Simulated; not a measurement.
RuCp(CO)2(CN) (C₈H₅NO₂Ru). Total charge 0; singlet. Geometry r2SCAN-D4/def2-SVP.

```
atom    x (Å)    y (Å)    z (Å)
 Ru1   0.4158   0.4463  -0.2019
  C2  -0.7681  -0.4902   1.4927
  C3  -0.1745  -1.5463   0.7392
  C4  -0.6872  -1.5024  -0.5895
  C5  -1.6287  -0.4125  -0.6592
  C6  -1.6784   0.2078   0.6204
  H7  -0.5818  -0.2691   2.5429
  H8   0.5903  -2.2323   1.1023
  H9  -0.4275  -2.1834  -1.3992
 H10  -2.2112  -0.1253  -1.5345
 H11  -2.3043   1.0563   0.8971
 C12   0.7546   2.1609   0.4458
 O13   0.9266   3.2176   0.8684
 C14   0.9075   0.9412  -1.9312
 O15   1.1779   1.2234  -3.0137
 C16   2.3067  -0.0563   0.1781
 N17   3.3822  -0.4357   0.4423
```

In the def2 sets Ru takes a core potential; there is no spin–orbit coupling. LC-ωPBE has ω = 0.4 bohr⁻¹.

Question: Estimate the orbital energies around the gap (eV) with HF/def2-TZVP, PBE-D4/def2-SVP, PBE-D4/def2-TZVP, PBE0-D4/def2-TZVP, LC-ωPBE/def2-TZVP.

Answer: 
```csv
orbital,HF/def2-TZVP,PBE-D4/def2-SVP,PBE-D4/def2-TZVP,PBE0-D4/def2-TZVP,LC-ωPBE/def2-TZVP
HOMO−9,-15.63,-10.41,-10.50,-12.02,-14.82
HOMO−8,-15.40,-10.38,-10.46,-11.99,-14.78
HOMO−7,-13.34,-8.60,-8.69,-9.98,-12.79
HOMO−6,-13.12,-8.19,-8.27,-9.61,-12.47
HOMO−5,-13.06,-7.76,-7.86,-9.27,-12.09
HOMO−4,-12.39,-7.71,-7.83,-9.00,-11.70
HOMO−3,-11.33,-7.25,-7.47,-9.00,-11.65
HOMO−2,-10.68,-6.74,-6.88,-8.03,-10.61
HOMO−1,-10.10,-6.25,-6.37,-7.58,-10.15
HOMO,-9.90,-6.03,-6.17,-7.34,-9.89
LUMO,1.98,-2.35,-2.47,-1.48,0.75
LUMO+1,2.22,-2.11,-2.24,-1.24,0.99
LUMO+2,2.50,-1.46,-1.58,-0.57,1.72
LUMO+3,2.84,-1.38,-1.52,-0.51,1.82
LUMO+4,3.30,-1.37,-1.51,-0.43,1.93
LUMO+5,3.45,-1.18,-1.32,-0.23,2.16
```

Time and hardware: 5 timed runs behind this (inputs of 17 atoms) took 4.2 to 18 s of wall time each (median 12 s), on 4 threads of Intel Xeon at 2.6 GHz. Among them: PBE-D4/def2-SVP single point, 4.2 s; LC-wPBE/def2-TZVP single point, 12 s; PBE-D4/def2-TZVP single point, 12 s; PBE0-D4/def2-TZVP single point, 18 s. The times give a sense of scale, and aren't a controlled comparison. The hosts were shared with other jobs. The program was a development build.
